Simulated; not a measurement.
The hafnium ion Hf+, 71 electrons, occupied as [Xe] 4f14 5d1 6s2 (the NIST ground configuration). All-electron calculation, Dirac Kohn-Sham, PBEsol, spin-unpolarised, spherical densities, point nucleus; open shells are shared between the two j in proportion to 2j + 1. Program: a radial shooting solver on a logarithmic mesh with Libxc functionals.

Unscreened Slater integrals over Kohn-Sham orbitals (cm^-1). Large and small components are both included.

\begin{tabular}{lr}
integral & value \\ \hline
F0(5d5/2,5d5/2) & 90817 \\
F2(5d5/2,5d5/2) & 45738 \\
F4(5d5/2,5d5/2) & 29630 \\
F0(5d5/2,5d3/2) & 92326 \\
F2(5d5/2,5d3/2) & 46493 \\
G2(5d5/2,5d3/2) & 46456 \\
G4(5d5/2,5d3/2) & 30112 \\
F0(5d5/2,6s1/2) & 72074 \\
G2(5d5/2,6s1/2) & 23643 \\
F0(5d5/2,4f7/2) & 119610 \\
F2(5d5/2,4f7/2) & 25814 \\
F4(5d5/2,4f7/2) & 12012 \\
G1(5d5/2,4f7/2) & 11252 \\
G3(5d5/2,4f7/2) & 9090.7 \\
G5(5d5/2,4f7/2) & 6908.3 \\
F0(5d3/2,5d3/2) & 93917 \\
F2(5d3/2,5d3/2) & 47356 \\
F0(5d3/2,6s1/2) & 72707 \\
G2(5d3/2,6s1/2) & 22513 \\
F0(5d3/2,4f7/2) & 123310 \\
F2(5d3/2,4f7/2) & 27566 \\
G3(5d3/2,4f7/2) & 9949.4 \\
G5(5d3/2,4f7/2) & 7541.4 \\
F0(6s1/2,6s1/2) & 63666 \\
F0(6s1/2,4f7/2) & 83167 \\
G3(6s1/2,4f7/2) & 2745.7 \\
F0(4f7/2,4f7/2) & 300070 \\
F2(4f7/2,4f7/2) & 141970 \\
F4(4f7/2,4f7/2) & 88947 \\
F6(4f7/2,4f7/2) & 63957 \\
\end{tabular}

Cost: the run behind this took 0.28 s of wall time on one thread (processor not recorded).
